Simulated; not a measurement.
Excited configurations of the fermium ion Fm3+: one electron is placed in a higher orbital outside [Rn] 5f10. The ground configuration is [Rn] 5f11. Calculated with a radial shooting solver on a logarithmic mesh with Libxc functionals: Dirac Kohn-Sham, PBE, spin-unpolarised, spherical densities, finite nucleus; open shells are shared between the two j in proportion to 2j + 1; Fermi nuclear charge, rms radius 5.89 fm (estimated from 0.836 A^(1/3) + 0.57 fm). Excitation = E - E(ground); binding = E(ion) - E, where the ion is the core of charge +4; n* = 4/sqrt(2 binding) in atomic units, and the quantum defect is n - n*. Eigenvalue and <r> are those of j = l + 1/2.

[
 {"outer orbital": "6d", "excitation (eV)": "12.575", "binding (eV)": "30.121", "n*": "2.688", "quantum defect": "3.312", "eigenvalue (eV)": "-24.661", "<r> (bohr)": "2.279"},
 {"outer orbital": "6f", "excitation (eV)": "28.807", "binding (eV)": "13.889", "n*": "3.959", "quantum defect": "2.041", "eigenvalue (eV)": "-11.579", "<r> (bohr)": "4.421"},
 {"outer orbital": "7s", "excitation (eV)": "12.338", "binding (eV)": "30.358", "n*": "2.678", "quantum defect": "4.322", "eigenvalue (eV)": "-26.549", "<r> (bohr)": "2.851"},
 {"outer orbital": "7p", "excitation (eV)": "19.873", "binding (eV)": "22.823", "n*": "3.088", "quantum defect": "3.912", "eigenvalue (eV)": "-18.962", "<r> (bohr)": "3.676"},
 {"outer orbital": "7d", "excitation (eV)": "27.602", "binding (eV)": "15.094", "n*": "3.798", "quantum defect": "3.202", "eigenvalue (eV)": "-13.076", "<r> (bohr)": "4.935"},
 {"outer orbital": "7f", "excitation (eV)": "33.547", "binding (eV)": "9.149", "n*": "4.878", "quantum defect": "2.122", "eigenvalue (eV)": "-7.934", "<r> (bohr)": "7.644"}
]

The Delta-SCF ionisation energy is 42.696 eV (NIST Atomic Spectra Database: 39.3 eV, semi-empirical). Self-interaction in the functional shifts the binding energies and quantum defects, so they are the method's values and not measured ones. Spin polarisation and multiplet splitting are left out, so open shells lie too high by an amount that depends on their filling. Sharing an open shell by 2j + 1 raises it above the true ground level by a part of the spin-orbit splitting, which enters the differences from NIST.

Beside tabulated values, note that spin-unpolarised runs miss the spin-polarisation part of the exchange energy of open shells.

Timing: 8 timed runs behind this took 0.21 to 0.25 s of wall time each (median 0.23 s), on one thread (processor not recorded).
